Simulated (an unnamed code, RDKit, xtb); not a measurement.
Molecule: sum formula GeOF2, net charge 0, singlet state. SMILES: [O]=[Ge]([F])[F]

Atoms: Ge1, O2, F3, F4. Bonds: Ge1-O2, Ge1-F3, Ge1-F4.

Optimised bond lengths (Å) and angles (degrees) at several levels: GFN-FF with xtb; GFN1-xTB with xtb; GFN2-xTB with xtb; B3LYP-D3(BJ)/def2-TZVP with the unnamed code.

```
coordinate  GFN-FF  GFN1-xTB  GFN2-xTB  B3LYP-D3(BJ)/def2-TZVP
----------  ------  --------  --------  ----------------------
Ge1-O2       1.651     1.596     1.569                   1.628
Ge1-F3       1.701     1.667     1.703                   1.714
O2-Ge1-F3    120.4     127.6     129.8                   129.4
F3-Ge1-F4    119.2     104.7     100.5                   101.2
```
